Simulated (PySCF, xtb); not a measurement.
B(H)3(PH3) (BH6P), SMILES B.P (of its parts, which are bonded in the computed structure), neutral, multiplicity 1.

Harmonic wavenumbers (cm⁻¹) from xtb 6.7.1 with GFN2-xTB at its own minimum, in rising order: 262, 324, 325, 561, 789, 790, 1035, 1105, 1117, 1117, 1192, 1193, 2329, 2363, 2364, 2440, 2443, 2446.

**Question.** What does PySCF with B3LYP-D3(BJ)/def2-TZVP give at its own minimum? (An estimate is asked for; the answer gives what the named calculation found.)

**Answer.** 241, 385, 385, 535, 841, 841, 1029, 1102, 1132, 1132, 1155, 1155, 2448, 2460, 2468, 2468, 2528, 2528. Paired by order, the mean absolute difference is 50 cm⁻¹ and the zero-point energies are 34.6 and 35.5 kcal/mol.
